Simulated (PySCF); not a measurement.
GeAt: one state, many levels of theory

State: ²Π (doublet), unpaired electrons π ↑. Set-up: PySCF, scalar-relativistic core potentials, basis sets Ge cc-pVDZ-PP with ECP10, At cc-pVDZ-PP with ECP60. De refers to Ge + At in their high-spin ground configurations, without counterpoise correction. The functionals are run spin-unrestricted. A positive dipole means Ge(−)At(+).

| Level | Re (Å) | ωe (cm⁻¹) | De (eV) | μ (D) | CPU s a point (SCF and correlation, without the integrals) |
| --- | --- | --- | --- | --- | --- |
| UHF | 2.672 | 205 | 1.53 | -2.14 | 0.12 |
| UHF-MP2 | 2.641 | 217 | 2.51 | n/a | 0.21 |
| UHF-SCS-MP2 | 2.653 | 213 | 2.40 | n/a | n/a |
| UHF-CCSD | 2.655 | 212 | 2.35 | n/a | n/a |
| UHF-CCSD(T) | 2.656 | 211 | 2.46 | n/a | 7.2 |
| PBE | 2.655 | 208 | 3.10 | -0.97 | 0.65 |
| revPBE | 2.669 | 204 | 2.89 | -1.04 | 0.5 |
| r²SCAN | 2.634 | 214 | 2.94 | -1.01 | 1.6 |
| TPSSh | 2.642 | 211 | 2.96 | -1.12 | 1 |
| PBE0 | 2.633 | 215 | 2.89 | -1.22 | 1 |
| M06 | 2.651 | 211 | 3.02 | -1.04 | 1 |
| CAM-B3LYP | 2.637 | 214 | 2.69 | -1.47 | 1.2 |

Question: Which functional lies closest to UHF-CCSD(T) in De, which farthest, and by how much do they differ from it?

Answer: Closest is CAM-B3LYP (-1.9 pm in Re, +1.4 % in ωe, +0.23 eV in De against UHF-CCSD(T) in the same basis), farthest PBE (-0.1 pm in Re, -1.4 % in ωe, +0.64 eV in De). CCSD(T) converges more slowly with the basis than the functionals do and binds too weakly in this one, so the order can change at the basis-set limit.

Question: What does a quarter of exact exchange do here, going from PBE to PBE0?

Answer: PBE0 less PBE: -2.2 pm in Re, +3.4 % in ωe, -0.21 eV in De. Exact exchange removes part of the self-interaction that spreads semilocal densities, and in most molecules shortens and stiffens the bond and lowers De.

Question: What does the step from GGA to meta-GGA do here, going from PBE to r²SCAN?

Answer: r²SCAN less PBE: -2.1 pm in Re, +2.9 % in ωe, -0.16 eV in De. 

Correlated steps freeze 8 core orbitals. Correlated levels converge slowly with the basis: in double zeta they bind strong bonds too weakly, by up to about 1 eV, and carry superposition errors of some tenths. Spin–orbit coupling is left out, which matters for elements this heavy, above all for dissociation energies. The state is the lowest determinant that a PBE0 search found; another state may lie lower at other levels.

The whole job (state search and all levels along the bond) took about 2.7 min on 1 thread of Arm Neoverse V1 (shared host), peak memory 0.5 GiB.
